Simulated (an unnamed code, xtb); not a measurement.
PBE against PBE0 for Ge2H10Si2, multiplicity 1. Each level is taken at its own relaxed geometries (xtb for GFN2-xTB; the unnamed code for the rest; where no basis is named, def2-TZVP; DFT functionals carry a dispersion term only where D3 is named).

The structure compared is the lowest at PBE0 among those that both levels reach and that pass the checks made (modes over 15 cm⁻¹, clear bonding, no singlet with degenerate open orbitals and, where defined, T1 under 0.022 for singlets or 0.03 for open shells and <S²> within 0.1 of the pure value). Its geometry at PBE0:

```xyz
14

Si     2.0766    -0.9266     0.0999
Ge    -1.8363    -1.3365    -0.2260
Si    -0.2542     2.2167     0.4500
Ge     0.0659     0.1194    -0.6329
H      3.2500    -0.0545    -0.1737
H      2.0001    -1.1781     1.5638
H      2.2707    -2.2255    -0.5980
H     -1.6517    -2.6808    -0.9501
H     -3.1344    -0.6813    -0.7274
H     -1.9763    -1.6082     1.2815
H      0.8922     3.1253     0.1805
H     -0.3608     2.0059     1.9184
H     -1.5035     2.8644    -0.0311
H      0.1616     0.3599    -2.1550
```
Charge 0, spin multiplicity 1.

| quantity | GFN2-xTB | PBE | PBE0 | PBE − PBE0 |
|---|---|---|---|---|
| [SiH3][SiH2][GeH2][GeH3] (C1) above [SiH3][GeH]([SiH3])[GeH3] (Cs) (kcal/mol) | - | 3.5 | 3.7 | -0.2 |
| [GeH3][SiH2][SiH2][GeH3] (C2h) above [SiH3][GeH]([SiH3])[GeH3] (Cs) (kcal/mol) | - | 6.0 | 6.3 | -0.4 |
| [SiH3][GeH2][SiH2][GeH3] (Cs) above [SiH3][GeH]([SiH3])[GeH3] (Cs) (kcal/mol) | - | 3.3 | 3.6 | -0.2 |
| [SiH3][GeH2][GeH2][SiH3] (C2) above [SiH3][GeH]([SiH3])[GeH3] (Cs) (kcal/mol) | - | 0.8 | 0.9 | -0.1 |
| [SiH3][SiH]([GeH3])[GeH3] (Cs) above [SiH3][GeH]([SiH3])[GeH3] (Cs) (kcal/mol) | 19.4 | 5.3 | 5.6 | -0.3 |
| mean Ge–Ge bond (Å) | 2.406 | 2.445 | 2.430 | +0.016 |
| mean Ge–H bond (Å) | 1.513 | 1.550 | 1.540 | +0.011 |
| mean Si–Ge bond (Å) | 2.359 | 2.394 | 2.382 | +0.012 |
| mean Si–H bond (Å) | 1.465 | 1.496 | 1.487 | +0.009 |
| highest mode (cm⁻¹) | 2245 | 2170 | 2230 | -60 |
| harmonic zero-point energy (kcal/mol) | 47.59 | 49.16 | 50.84 | -1.67 |

A dash: that level gave no like point that passes the checks.

Energy differences are electronic, without zero-point terms. The ab initio and DFT runs are restricted. Only some starts were tried; other isomers or loose complexes may lie lower. Modes are matched by rank, not by symmetry. 

PBE0 is itself an approximate functional, so these are differences between two approximations. Differences are taken before rounding.
Bonds are judged by distance (1.2 times the sum of covalent radii, 1.32 for bridging hydrogen, 1.5 where pieces are held stiffly; atoms across a flat four-ring of two O, N, S or halogen bridges, and doubly bridged s-block atoms, are not joined).
